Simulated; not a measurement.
The structure below was handed to an optimiser as a first guess. C2H7Si (intended: SMILES C[SiH]C), positions of C1 and Si2 exchanged.

```xyz
10

C      0.0081    -0.8642     0.2632
Si    -1.5623     0.2119     0.1830
C      1.5738     0.1743    -0.0173
H     -1.5291     0.8747    -0.6810
H     -2.4508    -0.4047     0.0908
H     -1.6789     0.8284     1.0701
H     -0.0570    -1.9942    -0.6679
H      1.6837     0.4338    -1.0703
H      2.4708    -0.3628     0.2813
H      1.5418     1.1027     0.5483
```
Charge 0, spin multiplicity 2.

**Question.** Does this structure survive relaxation with B3LYP (VWN5)/def2-TZVP, unrestricted, and what comes out?

**Answer.** After 25 energy evaluations the energy has fallen by 10.85 eV and it settles into the isomer that the exchange had already set up, SMILES C[CH][SiH3]; bond lengths and angles adjust, but no atom migrates. Against the start: Newly counted as bonds: C1–C3 (1.90 → 1.49 Å), C1–H7 (1.47 → 1.09 Å). The end point (C1): very flat minimum (lowest mode 18 cm⁻¹; its symmetry is not resolved).

Final geometry:
```xyz
10

C      0.1500    -0.6114    -0.1724
Si    -1.4835     0.1841     0.1502
C      1.4725     0.0742    -0.0725
H     -1.7744     1.2560    -0.8422
H     -2.5682    -0.8245     0.0849
H     -1.5016     0.8325     1.4894
H      0.1819    -1.6532    -0.4810
H      1.9844     0.0938    -1.0439
H      2.1469    -0.4573     0.6107
H      1.3922     1.1055     0.2770
```

Another start of this set ends 0.73 eV lower at this level (the intended structure, SMILES C[SiH]C; Cs). At the end point <S²> = 0.75. Bonds are judged by distance (1.2 times the sum of covalent radii, 1.32 for bridging hydrogen, 1.5 where pieces are held stiffly; atoms across a flat four-ring of two O, N, S or halogen bridges, and doubly bridged s-block atoms, are not joined).
